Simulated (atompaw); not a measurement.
Building the PAW (atompaw) potential for Te (Z = 52) (PBE, scalar-relativistic).

atompaw 4.2.0.5 input, output lines left out:

```
Te 52
GGA-PBE scalarrelativistic loggrid 1500 logderivrange -3 5 201
5 5 4 0 0 0
5 0 1.75
5 1 4.25
0 0 0
c
c
c
c
v
c
c
c
v
c
c
2
1.80 1.60 1.50 1.05
y
-0.75
n
y
-0.1
n
y
0.15
y
2.2
n
bloechl sinc
3 0 troulliermartins
```

All-electron outer shells of the reference configuration (PBE, scalar-relativistic, ld1.x):

| shell | level (eV) | outermost node (bohr) | outermost maximum (bohr) |
| --- | --- | --- | --- |
| 4p | -114.77 | 0.38 | 0.74 |
| 4d | -42.00 | 0.36 | 0.81 |
| 5s | -15.30 | 0.91 | 1.80 |
| 5p | -6.09 | 1.00 | 2.17 |

(1) Is a potential produced?

Results:

(1) No. atompaw 4.2.0.5 stopped with "atompaw: terminating projector 1000": the iteration for the Blöchl projector did not settle.

The atompaw run behind this lasted 5.3 s of wall time on one thread (processor not recorded).
